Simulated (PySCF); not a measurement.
Structure problem from calculated spectra and properties.

Elements present: C, F, H, O and Si. Monoisotopic mass: 120.0407 u.

| Item | Value |
| --- | --- |
| Rotational structure | rotational constants A, B, C: 2.287, 1.837, 1.117 GHz [GFN2-xTB] |
| 13C NMR | chemical shifts (computed TMS as zero) by class: 78.6 (1 C), 65.1 (1 C), 60.2 (1 C), 11.4 (1 C) ppm [GIAO PBE0/pcSseg-1] |
| Dipole | 2.06 D [PBE0/def2-SVPD] |
| 1H NMR | chemical shifts (computed TMS as zero) by class: 4.40 (1 H), 3.97 (3 H), 3.55 (1 H), 3.40 (3 H), 0.58 (1 H) ppm [GIAO PBE0/pcSseg-1] |
| Triplet | lowest triplet excitation (Tamm–Dancoff): 6.82 eV [TDA PBE0/def2-SVPD] |
| UV, strongest line | among the 8 lowest singlet transitions: S7 at 7.85 eV (158 nm, f = 0.027) [TDDFT PBE0/def2-SVPD] |
| Polarisability | 78.3 au [PBE0/def2-SVPD] |

Electronic properties: PySCF, gas phase, density fitting. Levels stand in brackets. Isolated species at its GFN2-xTB geometry (one conformer only). NMR values are class means; diastereotopic atoms form classes of their own.

Problem. Which formula fits the mass and the elements?

Solution. C4H9FOSi (calculated 120.0407). No other formula that holds each of these elements comes within 0.0003 u with a fitting electron parity and a possible valence count.

Problem. Give a SMILES that accounts for the data.

Solution. Numbering: `[CH3:1][O:2][C@@H:3]1[C@@H:4]([F:5])[C@@H:6]1[SiH3:7]`. Its formula, C4H9FOSi, gives 1 degree of unsaturation: 1 ring and 0 π bonds in the structure found. 4 carbons fall into 4 classes; from least to most shielded: sp3 C–F carbon [C4] (78.6 ppm), ring sp3 carbon bound to oxygen [C3] (65.1 ppm), methoxy carbon [C1] (60.2 ppm), ring sp3 carbon bound to silicon [C6] (11.4 ppm). Hydrogen classes from least to most shielded: 1 H on an sp3 C–F carbon, C4 (4.40 ppm), 3 H on an SiH3 silicon, Si7 (3.97 ppm), 1 H on an sp3 carbon bound to oxygen, C3 (3.55 ppm), 3 H on a methoxy carbon, C1 (3.40 ppm, a mean of values up to 0.6 ppm apart in this geometry), 1 H on an sp3 carbon bound to silicon, C6 (0.58 ppm). The optimised geometry has point group C1 and is an asymmetric top. Structure: `CO[C@@H]1[C@@H](F)[C@@H]1[SiH3]`. Computed isomers that give other values at the same levels: `C=C(C)O[SiH2]CF` (13C chemical shifts (computed TMS as zero) by class: 160.7 (1 C), 98.5 (1 C), 76.9 (1 C), 21.7 (1 C) ppm); `FC[C@H]1CC[SiH2]O1` (13C chemical shifts (computed TMS as zero) by class: 91.5 (1 C), 81.4 (1 C), 34.4 (1 C), 12.4 (1 C) ppm); `CCO/C=C\[SiH2]F` (13C chemical shifts (computed TMS as zero) by class: 167.0 (1 C), 100.2 (1 C), 70.2 (1 C), 17.4 (1 C) ppm). The assignments are read from this structure; whether some other isomer fits the data as well wasn't checked. The mirror image fits equally.

Shape of the structure used: `[CH3:1][O:2][C@@H:3]1[C@@H:4]([F:5])[C@@H:6]1[SiH3:7]`: C1–O2–C3–C4 156°.

Wall times with 16 atoms in the input: PBE0/pcSseg-1 NMR shielding (4 runs), 20 to 51 s each; TDDFT PBE0/def2-SVPD, 68 s. They ran on one thread of Arm Neoverse N1 or Arm Neoverse V1. The times give a sense of scale, and aren't a controlled comparison. The hosts were shared with other jobs.
